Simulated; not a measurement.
**Match the barriers**

Saddle point of C2H9NSi, singlet (C₂H₉NSi (CC[SiH2]N) → SiNH₃ ([NH][SiH2]) + C₂H₆ (CC); bonds formed: C2–H5; bonds broken: Si1–C2, N4–H5), PBE0-D4/def2-TZVP structure:

```
13
angstrom
Si -1.2444 0.2662 0.7729
C 0.6467 -0.4565 0.1996
C 0.9131 -0.5867 -1.2902
N -0.7456 1.8113 0.6443
H 0.3265 0.7852 0.4448
H -1.4974 -0.4526 2.0617
H -2.0342 -0.4633 -0.2674
H 1.5612 -0.3561 0.7949
H 0.1952 -1.3767 0.6117
H -0.0183 -0.7254 -1.8434
H 1.5648 -1.4348 -1.5117
H 1.3898 0.3163 -1.6752
H -1.0574 2.6729 1.0582
```

Basis: def2-TZVPP, with def2-QZVPP for the basis limit; cores frozen in the correlated methods. Extrapolation: Hartree–Fock as exp(−7.88 √X), correlation as X^−2.97. Four methods, as single points on the PBE0-D4 structures, gave these electronic barriers from the start structure: 3.068, 3.406, 3.535, 4.287 eV.

Q: The methods were, in alphabetical order, HF, MP2, r2SCAN-D4, SPW92. Which gave which? (Judge from chemistry; the calculation decides.)

A: By the calculation: SPW92 3.068; r2SCAN-D4 3.406; MP2 3.535; HF 4.287 eV. For comparison, CCSD(T) at an estimated basis limit (MP2 extrapolated from triple and quadruple zeta, plus CCSD(T) − MP2 in triple zeta) gives 3.581 eV.

T1 diagnostic: at most 0.016.

Labels in which every atom is bracketed show which atoms are joined, not bond orders.

For scale, one of the runs: CCSD(T)/def2-TZVPP, 261 basis functions, launched by `dft run in.yaml --threads 4 --pin off --events-out ev --progress --plain --max-ram 9574MiB`. Hardware: 4 CPU threads of an Arm Neoverse V2, shared host. Wall time 120 s; peak host memory 6.2 GiB.
